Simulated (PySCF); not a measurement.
# SiGeH4O6

SiGeH4O6 is a molecule drawn as a unit of a network glass or zeolite (built as: Ge Si, OH ends, O bridges), neutral, singlet. The structure, one conformer, was relaxed in the gas phase by PBE0-D3(BJ)/def2-SVP. No frequency run checks that it is a minimum.

SMILES: O[Si]1(O)[O][Ge]([OH])([OH])[O]1

```xyz
12

O     1.122    1.758    1.364
Si    0.351    1.077    0.086
O     0.240    2.245   -1.051
O     1.014   -0.359   -0.495
Ge   -0.554   -1.223   -0.280
O    -0.555   -2.611    0.767
O    -1.351   -1.782   -1.720
O    -1.126    0.338    0.417
H     1.289    1.221    2.143
H     0.635    3.093   -0.830
H    -0.142   -2.441    1.621
H    -1.408   -1.097   -2.396
```
(Å; atoms numbered from 1)

Shieldings: GIAO PBE0/pcSseg-1. Shifts are against computed references at the same level: H TMS (σ 31.27 ppm), Si TMS (σ 352.0 ppm). Core levels by delta-SCF with SCAN, pcX-2 on the ionised atom and pcseg-1 elsewhere, spin-free X2C (2p3/2 is the spin-free 2p value less a third of a first-order spin-orbit splitting); from the vacuum level, for chosen atoms.

Q: Give the NMR and core-level values of the distinct atoms.

A: 
```
atoms    bonded to  σ (ppm)  δ (ppm)  core level (eV)
   O1   1 Si + 1 H    286.1        -        1s 539.40
  Si2          4 O    408.8    -56.8     2p3/2 108.87
   O3   1 Si + 1 H    292.7        -                -
O4 O8  1 Ge + 1 Si    175.2        -        1s 537.77
  Ge5          4 O   1346.2        -                -
   O6   1 Ge + 1 H    289.9        -        1s 539.22
   O7   1 Ge + 1 H    287.9        -        1s 539.12
   H9          1 O    29.37     1.90                -
  H10          1 O    29.06     2.21                -
  H11          1 O    29.84     1.43                -
  H12          1 O    29.52     1.75                -
```

Values are those of this one static structure; atoms that internal rotation interchanges would show their mean in an NMR spectrum.

Q: Which of O1, O4, O6, O7 holds its core electrons tightest, and by how much against the loosest?

A: O1 (bonded to 1 Si + 1 H), by 1.62 eV over O4 (bonded to 1 Ge + 1 Si).

Q: By CAM-B3LYP/def2-SVPD (TDDFT singlets, Tamm-Dancoff triplets, ionisation by delta-SCF), where does absorption start, and what does vertical ionisation take?

A: The first singlet with intensity lies at 7.18 eV (f 0.052); what lies below it is dark. The lowest singlet lies at 6.92 eV (f 0.001), the strongest of the first 6 at 7.87 eV (f 0.095), the lowest triplet at 6.60 eV; vertical ionisation takes 11.49 eV.

Shieldings and excitations lack spin-orbit coupling, which matters at and next to atoms heavier than Zn.

Time and hardware: 3 timed runs behind this (inputs of 12 atoms) took 32 s to 8.1 min of wall time each, on one thread of Arm Neoverse V1. For example: PBE0/pcSseg-1 NMR shielding, 32 s; TDDFT CAM-B3LYP/def2-SVPD, 8.1 min. The times give a sense of scale, and aren't a controlled comparison. The hosts were shared, so the times are rough.
